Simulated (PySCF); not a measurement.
System: CH$_{5}$O$_{3}$Si, charge -1, multiplicity 1. It need not be the lowest isomer of its formula. Whether it binds its extra electron was not tested at this geometry. 
Geometry from a B3LYP-D3(BJ)/def2-TZVP (unnamed code) optimisation:
```xyz
10

C      1.2827     0.8207    -1.0325
Si     0.0972     0.0310    -0.0100
O     -0.5237    -1.3585    -0.7634
O     -1.1980     1.0738     0.3356
O      0.4025    -0.5805     1.5349
H      1.6159     1.8297    -0.7931
H      2.0562     0.2281    -1.5192
H     -0.4980    -1.1873    -1.7101
H     -1.2871     1.6559    -0.4256
H     -0.3896    -0.9629     1.9266
```
Charge -1, spin multiplicity 1.

Dispersion corrections to the total energy (kcal/mol) from the dftd3 and dftd4 libraries through PySCF: D3(BJ) without and D4 with the three-body term, each with the damping fitted for the functional named.

```json
[
 {"functional": "HSE06", "D3(BJ)": "-2.91", "D4": "___"},
 {"functional": "PBE0", "D3(BJ)": "-3.84", "D4": "___"},
 {"functional": "HF", "D3(BJ)": "-35.83", "D4": "-19.30"},
 {"functional": "revPBE", "D3(BJ)": "-11.07", "D4": "-16.86"},
 {"functional": "LC-wPBE", "D3(BJ)": "-4.20", "D4": "-5.96"},
 {"functional": "BHLYP", "D3(BJ)": "___", "D4": "-6.35"},
 {"functional": "BLYP", "D3(BJ)": "-9.52", "D4": "-11.93"}
]
```

Q: Some entries are withheld; supply them.

A: 
- HSE06, D4: -4.17
- PBE0, D4: -4.50
- BHLYP, D3(BJ): -6.22
